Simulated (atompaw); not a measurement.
## Pseudopotential generation for arsenic (As): PAW (atompaw), PBEsol, scalar-relativistic.

The input file (atompaw 4.2.0.5):

```
As 33
GGA-PBESOL scalarrelativistic loggrid 1500 logderivrange -4 5 226
4 4 3 0 0 0
4 1 1
0 0 0
c
c
c
v
c
c
v
c
2
1.70 1.40 1.15 1.45
y
-1.5
n
y
-1.2
n
y
0.25
n
custom polynom vanderbiltortho besselshape
3 -0.5 troulliermartins
1.70
1.70
1.70
1.70
1.70
PWSCFOUT
UPFDX 0.0125d0 UPFXMIN -7.d0 UPFZMESH 33.d0
END
```

Command:

```bash
atompaw < As.input > As.log
```

The program printed (summary file):

```
Completed calculations for As (AE)

 Exchange-correlation type: GGA, Perdew-Burke-Ernzerhof modified (PBEsol)

 Radial integration grid is logarithmic
 r0 =   2.5579037E-04 h =   8.4410822E-03   n =      1500 rmax =   8.0000000E+01

 Scalar relativistic calculation

 AEatom converged in  29 iterations
   nz     =  33.00
   delta  =       2.764138495345E-16

 All Electron Orbital energies:
  n  l      occupancy      energy
  1  0      2.0000000E+00 -8.6227002E+02
  2  0      2.0000000E+00 -1.1076543E+02
  3  0      2.0000000E+00 -1.5529453E+01
  4  0      2.0000000E+00 -2.4615405E+00
  2  1      6.0000000E+00 -9.7349454E+01
  3  1      6.0000000E+00 -1.1380880E+01
  4  1      1.0000000E+00 -1.6681750E+00
  3  2      1.0000000E+01 -4.5537464E+00

 Total energy
   Total                    :    -4516.42150739004592

 ---
 Completed calculations for As (SC)

 Exchange-correlation type: GGA, Perdew-Burke-Ernzerhof modified (PBEsol)

 Radial integration grid is logarithmic
 r0 =   2.5579037E-04 h =   8.4410822E-03   n =      1500 rmax =   8.0000000E+01

 Scalar relativistic calculation

 SCatom converged in   2 iterations
   nz     =  33.00
   delta  =       2.875448212446E-17

 Valence Electron Orbital energies:
  n  l      occupancy      energy
   4  0      2.0000000E+00 -2.4615405E+00
   4  1      1.0000000E+00 -1.6681750E+00

 Total energy
   Total                    :    -4516.42150739507542
   Valence                  :     -170.47329460013552

 PAW parameters:
       lmax =            2
         rc =    1.7036043846787690
        irc =         1044
   rc_shape =    1.4029387875095733
    rc_vloc =    1.1553290705381800
    rc_core =    1.4511256307929303
   Vloc: Norm-conserving Troullier-Martins with l= 3;e=  -5.0000E-01
   Projector type: polynomial pseudization + Vanderbilt ortho.
   Bessel compensation charge shape zeroed at   1.4029E+00

 Number of basis functions     5
 No.   n  nodes  l      Energy         Cp coeff         Occ
  1    4    3    0   -0.2461541E+01  0.2252157E+03  0.2000000E+01
  2  999    4    0   -0.1500000E+01  0.7540194E+02  0.0000000E+00
  3    4    2    1   -0.1668175E+01  0.2669618E+04  0.1000000E+01
  4  999    3    1   -0.1200000E+01  0.1166497E+04  0.0000000E+00
  5  999    1    2    0.2500000E+00  0.1800466E+01  0.0000000E+00

 Eigenvalues of overlap operator (in the basis of projectors):
    1        1.54425655E-01
    2        1.56611883E+00
    3        2.66986155E+01
    4        3.35805853E+03
    5        8.28826562E+04

 Orbital leakage outside PAW augmentation regions
   orb  is_core?  %out_of_sphere
   1 0    T          -0.00
   2 0    T           0.00
   3 0    T           0.05
   4 0    F          52.36
   2 1    T           0.00
   3 1    T           0.14
   4 1    F          69.23
   3 2    T           1.38

 Summary of PAW energies
   Total valence energy     :   -170.47331485374741
   Smooth energy            :     29.52349497414878
   One center               :   -199.99680982789619
   Smooth kinetic           :      2.81250877254153
   Vloc energy              :     -0.94943561851221
   Smooth exch-corr         :     -6.06919996712368
   One-center xc            :   -156.76705939755010
```

Note: ghost states, extra bound levels that the all-electron valence spectrum of the same l lacks: s at -677.5 eV, p at -134.5 eV. A true bound ghost makes a file unfit for plane-wave use.

The run took about 3.1 s on one core of a shared server CPU.
